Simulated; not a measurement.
Here is a job for the program.
Input:
```yaml
crystal:
  periodic: [false, false, false]
  atoms:
    - {symbol: Si, position_ang: [0.25525364, 0.24331611, 0.24315598]}
    - {symbol: F, position_ang: [-0.69074141, -0.73372896, 1.06805322]}
    - {symbol: F, position_ang: [-0.73927609, 1.06837931, -0.68429241]}
    - {symbol: F, position_ang: [1.03295628, -0.71314208, -0.76200346]}
basis:
  gaussian:
    orbitals: 6-311G__.json
magnetization: {spin_polarized: true, initial_magnetization: 1}
correlation: {method: mp2}
scf: {lower_state_search: off}
```
The basis file holds 6-311G** in the JSON format of the Basis Set Exchange.

**Question.** What does this run give for the number of basis functions, SCF-reference <S^2>, MP2 correlation energy?

**Answer.** 
The number of basis functions is 81 and the SCF-reference <S^2> is 0.752. The MP2 correlation energy is -0.6851 Eh.
